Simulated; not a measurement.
**Nudged elastic band run: CH₈BGeNSe**

The input (input.yaml):

```yaml
crystal:
  periodic: [false, false, false]
  atoms:
    - { symbol: B, position_ang: [-1.248653, 1.781433, 2.095893] }
    - { symbol: Se, position_ang: [0.552322, 1.468571, 1.587744] }
    - { symbol: C, position_ang: [0.378198, 0.748306, -0.229143] }
    - { symbol: Ge, position_ang: [0.563638, -1.215367, -0.287934] }
    - { symbol: "N", position_ang: [0.529595, -1.917074, -1.976968] }
    - { symbol: H, position_ang: [-1.420029, 2.223216, 3.193743] }
    - { symbol: H, position_ang: [-2.151298, 1.558714, 1.343684] }
    - { symbol: H, position_ang: [1.15738, 1.22201, -0.831709] }
    - { symbol: H, position_ang: [-0.59139, 1.05686, -0.62384] }
    - { symbol: H, position_ang: [1.912135, -1.591761, 0.331932] }
    - { symbol: H, position_ang: [-0.60513, -1.830707, 0.486035] }
    - { symbol: H, position_ang: [-0.343701, -1.865239, -2.477205] }
    - { symbol: H, position_ang: [1.287232, -1.673762, -2.597433] }
basis:
  gaussian: { orbitals: def2-SVP }
hamiltonian:
  xc: { name: BHLYP }
neb:
  order_check: false
  images: 5
  f_tol: 0.05
  max_iterations: 15
  final_atoms:
    - { symbol: B, position_ang: [-1.2695915, 1.9929793, 2.1328454] }
    - { symbol: Se, position_ang: [0.4111578, 1.21563895, 1.74618321] }
    - { symbol: C, position_ang: [0.22799319, 0.64259778, -0.11822176] }
    - { symbol: Ge, position_ang: [0.66326831, -1.25318743, -0.37342246] }
    - { symbol: "N", position_ang: [0.68058959, -1.57163278, -2.17664574] }
    - { symbol: H, position_ang: [-1.4065299, 2.42464999, 3.23843137] }
    - { symbol: H, position_ang: [-2.13889572, 2.03075472, 1.30830945] }
    - { symbol: H, position_ang: [0.90030668, 1.24855043, -0.72915726] }
    - { symbol: H, position_ang: [-0.79691385, 0.84624475, -0.43439671] }
    - { symbol: H, position_ang: [2.07892054, -1.54442589, 0.13347101] }
    - { symbol: H, position_ang: [-0.35651009, -2.10108457, 0.40883853] }
    - { symbol: H, position_ang: [-0.21574406, -1.61400544, -2.637479] }
    - { symbol: H, position_ang: [1.242248, -2.35187982, -2.48395703] }
  initial_path:
    images:
      - { positions_ang: [[-1.248653, 1.781433, 2.095893], [0.552322, 1.468571, 1.587744], [0.378198, 0.748306, -0.229143], [0.563638, -1.215367, -0.287934], [0.529595, -1.917074, -1.976968], [-1.420029, 2.223216, 3.193743], [-2.151298, 1.558714, 1.343684], [1.15738, 1.22201, -0.831709], [-0.59139, 1.05686, -0.62384], [1.912135, -1.591761, 0.331932], [-0.60513, -1.830707, 0.486035], [-0.343701, -1.865239, -2.477205], [1.287232, -1.673762, -2.597433]] }
      - { positions_ang: [[-1.17745117, 1.92015697, 2.05943018], [0.27180227, 1.10993468, 1.74384578], [0.19124846, 0.60035827, -0.11787813], [0.60670783, -1.27671459, -0.32351012], [0.60408632, -1.78194447, -2.07255053], [-1.07309522, 2.55102484, 2.79091176], [-2.17655429, 1.83208128, 1.52806039], [0.95275517, 1.19280289, -0.64218146], [-0.7782421, 0.84171509, -0.5143001], [1.95231132, -1.57656657, 0.30839907], [-0.50377646, -2.07204492, 0.37231844], [-0.26756548, -1.87673024, -2.52659318], [1.41807237, -1.49887322, -2.59115311]] }
      - { positions_ang: [[-1.10624934, 2.05888095, 2.02296737], [-0.00871747, 0.75129836, 1.89994756], [0.00429891, 0.45241055, -0.00661326], [0.64977765, -1.33806218, -0.35908624], [0.67857764, -1.64681495, -2.16813306], [-0.72616145, 2.87883367, 2.38808051], [-2.20181058, 2.10544856, 1.71243679], [0.74813033, 1.16359577, -0.45265391], [-0.9650942, 0.62657017, -0.4047602], [1.99248765, -1.56137213, 0.28486615], [-0.40242293, -2.31338284, 0.25860189], [-0.19142996, -1.88822149, -2.57598136], [1.54891274, -1.32398444, -2.58487322]] }
      - { positions_ang: [[-1.03504752, 2.19760492, 1.98650455], [-0.2892372, 0.39266204, 2.05604934], [-0.18265063, 0.30446282, 0.10465161], [0.69284748, -1.39940977, -0.39466236], [0.75306897, -1.51168542, -2.2637156], [-0.37922767, 3.20664251, 1.98524927], [-2.22706687, 2.37881584, 1.89681318], [0.5435055, 1.13438866, -0.26312637], [-1.15194631, 0.41142526, -0.29522029], [2.03266397, -1.5461777, 0.26133322], [-0.30106939, -2.55472077, 0.14488533], [-0.11529443, -1.89971273, -2.62536955], [1.67975311, -1.14909566, -2.57859333]] }
      - { positions_ang: [[-1.11322884, 2.12939638, 2.03528483], [-0.0557722, 0.66698768, 1.95276063], [-0.04576936, 0.41717448, 0.03036049], [0.68298776, -1.35066899, -0.38758239], [0.72890917, -1.53166788, -2.23469231], [-0.72166175, 2.94597833, 2.40297664], [-2.19767649, 2.26279547, 1.70064527], [0.66243923, 1.17244258, -0.41847], [-1.03360215, 0.55636509, -0.34161243], [2.04808283, -1.54559376, 0.21871248], [-0.31954962, -2.4035087, 0.23286973], [-0.14877764, -1.80447697, -2.62940603], [1.53391808, -1.55002371, -2.5470479]] }
      - { positions_ang: [[-1.19141017, 2.06118784, 2.08406512], [0.1776928, 0.94131332, 1.84947192], [0.09111191, 0.52988613, -0.04393064], [0.67312804, -1.30192821, -0.38050243], [0.70474938, -1.55165033, -2.20566903], [-1.06409582, 2.68531416, 2.820704], [-2.1682861, 2.14677509, 1.50447736], [0.78137295, 1.21049651, -0.57381363], [-0.915258, 0.70130492, -0.38800457], [2.06350168, -1.54500982, 0.17609175], [-0.33802986, -2.25229664, 0.32085413], [-0.18226085, -1.70924121, -2.63344251], [1.38808304, -1.95095176, -2.51550246]] }
      - { positions_ang: [[-1.2695915, 1.9929793, 2.1328454], [0.4111578, 1.21563895, 1.74618321], [0.22799319, 0.64259778, -0.11822176], [0.66326831, -1.25318743, -0.37342246], [0.68058959, -1.57163278, -2.17664574], [-1.4065299, 2.42464999, 3.23843137], [-2.13889572, 2.03075472, 1.30830945], [0.90030668, 1.24855043, -0.72915726], [-0.79691385, 0.84624475, -0.43439671], [2.07892054, -1.54442589, 0.13347101], [-0.35651009, -2.10108457, 0.40883853], [-0.21574406, -1.61400544, -2.637479], [1.242248, -2.35187982, -2.48395703]] }
```

Command:

```bash
$ dft run input.yaml --threads 2 --pin off --max-ram 3072MiB --backend cpu --events-out ev --progress --plain --runs-dir out
```

Output, in part (warnings, iteration lines):

```
WARN: NEB end point (image 0): max|allowed force component| = 1.425e-1 eV/Å (the criterion of neb.relax_end_points is 1.000e-2). That is over neb.f_tol: it is no minimum, so the barrier can be far off. Relax it first
WARN: NEB end point (image 6): max|allowed force component| = 7.884e-2 eV/Å (the criterion of neb.relax_end_points is 1.000e-2). That is over neb.f_tol: it is no minimum, so the barrier can be far off. Relax it first
NEB iter   1: max|band force component| = 1.037e1 eV/Å  barrier→ = 2.9298 eV  barrier← = 2.9182 eV  Δτ_max = 0.2000 Å  (200 SCF iters)
NEB iter   2: max|band force component| = 3.455e0 eV/Å  barrier→ = 1.3509 eV  barrier← = 1.3392 eV  Δτ_max = 0.1985 Å  (159 SCF iters)
NEB iter   3: max|band force component| = 1.562e0 eV/Å  barrier→ = 0.8640 eV  barrier← = 0.8524 eV  Δτ_max = 0.1999 Å  (157 SCF iters)
NEB iter   4: max|band force component| = 1.083e0 eV/Å  barrier→ = 0.6362 eV  barrier← = 0.6246 eV  Δτ_max = 0.1931 Å  (157 SCF iters)
NEB iter   5: max|band force component| = 6.833e-1 eV/Å  barrier→ = 0.4077 eV  barrier← = 0.3960 eV  Δτ_max = 0.1996 Å  (152 SCF iters)
NEB iter   6: max|band force component| = 8.624e-1 eV/Å  barrier→ = 0.2240 eV  barrier← = 0.2123 eV  Δτ_max = 0.0944 Å  (154 SCF iters)
NEB iter   7: max|band force component| = 6.032e-1 eV/Å  barrier→ = 0.1469 eV  barrier← = 0.1353 eV  Δτ_max = 0.1001 Å  (151 SCF iters)
NEB iter   8: max|band force component| = 2.186e-1 eV/Å  barrier→ = 0.1069 eV  barrier← = 0.0953 eV  CI = image 3  Δτ_max = 0.1669 Å  (152 SCF iters)
NEB iter   9: max|band force component| = 3.423e-1 eV/Å  barrier→ = 0.1379 eV  barrier← = 0.1263 eV  CI = image 3  Δτ_max = 0.0842 Å  (160 SCF iters)
NEB iter  10: max|band force component| = 3.963e-1 eV/Å  barrier→ = 0.1458 eV  barrier← = 0.1341 eV  CI = image 3  Δτ_max = 0.0850 Å  (149 SCF iters)
NEB iter  11: max|band force component| = 4.018e-1 eV/Å  barrier→ = 0.1483 eV  barrier← = 0.1367 eV  CI = image 3  Δτ_max = 0.0852 Å  (152 SCF iters)
NEB iter  12: max|band force component| = 4.433e-1 eV/Å  barrier→ = 0.1509 eV  barrier← = 0.1393 eV  CI = image 3  Δτ_max = 0.0842 Å  (155 SCF iters)
NEB iter  13: max|band force component| = 4.979e-1 eV/Å  barrier→ = 0.1455 eV  barrier← = 0.1339 eV  CI = image 3  Δτ_max = 0.0845 Å  (151 SCF iters)
NEB iter  14: max|band force component| = 5.638e-1 eV/Å  barrier→ = 0.1308 eV  barrier← = 0.1191 eV  CI = image 3  Δτ_max = 0.1682 Å  (146 SCF iters)
NEB iter  15: max|band force component| = 3.033e-1 eV/Å  barrier→ = 0.0887 eV  barrier← = 0.0771 eV  CI = image 3  Δτ_max = 0.1705 Å  (147 SCF iters)
Error: NEB band did not converge after 15 iterations: max|band force component| = 3.03e-1 eV/Å (threshold 5.0e-2); raise `neb.max_iterations` in a new run, which can start from the last band evaluated (`neb.initial_path`, with `crystal.atoms` and `neb.final_atoms` set to its first and last images), …
```

It did not converge within its limit. The band didn't meet its force threshold, so its energies are provisional: the largest band force was still 0.30 eV/Å, and over the last iterations the top moved between 0.09 and 0.15 eV. The end points aren't both relaxed to the band's threshold either.

Final band (atoms are numbered from 1 in the order of the input):

| image | path coordinate (Å) | energy (kcal/mol) | height of N5 over the plane of its neighbours (Å) |
| --- | --- | --- | --- |
| 0 | 0.00 | 0.0 | 0.28 |
| 1 | 0.87 | 0.3 | 0.28 |
| 2 | 1.74 | 0.6 | 0.29 |
| 3 | 2.60 | 2.0 | 0.35 |
| 4 | 3.67 | 1.2 | -0.36 |
| 5 | 4.74 | 0.7 | -0.29 |
| 6 | 5.81 | 0.3 | -0.30 |

Time of the run: 13 min on 2 threads of Intel(R) Xeon(R) Platinum 8259CL CPU @ 2.50GHz (Skylake/Cascade Lake) (shared host), peak memory 0.51 GiB.
